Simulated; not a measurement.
Values are calculated unless marked as measured or tabulated.
Rn II, configuration [Hg] 6p5 (the NIST ground configuration).

Code: a radial shooting solver on a logarithmic mesh with Libxc functionals. Model: non-relativistic Kohn-Sham, r2SCAN, spin-polarised, spherical densities, point nucleus; open shells are filled with parallel spins first (spin-orbit coupling, left out, can overturn this in heavy ions); meta-GGA in the generalised Kohn-Sham scheme; relativity is left out, which matters for an element this heavy.

Energy parts (hartree):
part                       energy
total                 -21870.8035
kinetic                21866.0451
electron-nucleus      -51947.9263
Hartree                 8602.6776
exchange-correlation    -391.5998

Orbitals (lengths in bohr, moments of r in powers of bohr; <r^-3> diverges for s and p1/2):
orbital  occ.  eigenvalue (hartree)  <r^-3>
1s up       1             -3210.563       -
1s down     1             -3210.562       -
2s up       1             -548.8683       -
2s down     1             -548.8682       -
2p up       3             -529.3816   22770
2p down     3             -529.3808   22770
3s up       1             -134.5586       -
3s down     1             -134.5583       -
3p up       3             -125.2016    5080
3p down     3             -125.2011    5080
3d up       5             -107.7587   913.5
3d down     5             -107.7581   913.5
4s up       1             -32.08034       -
4s down     1             -32.07934       -
4p up       3             -27.85356    1259
4p down     3             -27.85239    1259
4d up       5             -20.03413   204.6
4d down     5             -20.03283   204.6
4f up       7              -9.37116   49.39
4f down     7              -9.36975   49.39
5s up       1              -6.37470       -
5s down     1              -6.37179       -
5p up       3              -4.85508   259.9
5p down     3              -4.85248   259.7
5d up       5              -2.29086   32.48
5d down     5              -2.28677   32.54
6s up       1              -0.96861       -
6s down     1              -0.93731       -
6p up       3              -0.60950   32.15
6p down     2              -0.57921   31.90

The highest occupied level is 6p down at -15.761 eV. The density falls to 0.001 e/bohr^3 at r = 4.34 bohr. The electron density at the nucleus is 4.579e+05 e/bohr^3. Spin moment in Bohr magnetons: 1. Summed over all electrons, <r^2> = 68.77 bohr^2, which gives a Langevin (diamagnetic) susceptibility term of -54.5 x 10^-6 cm^3/mol.

The calculation behind this took 0.15 s (wall time) on one thread (processor not recorded).
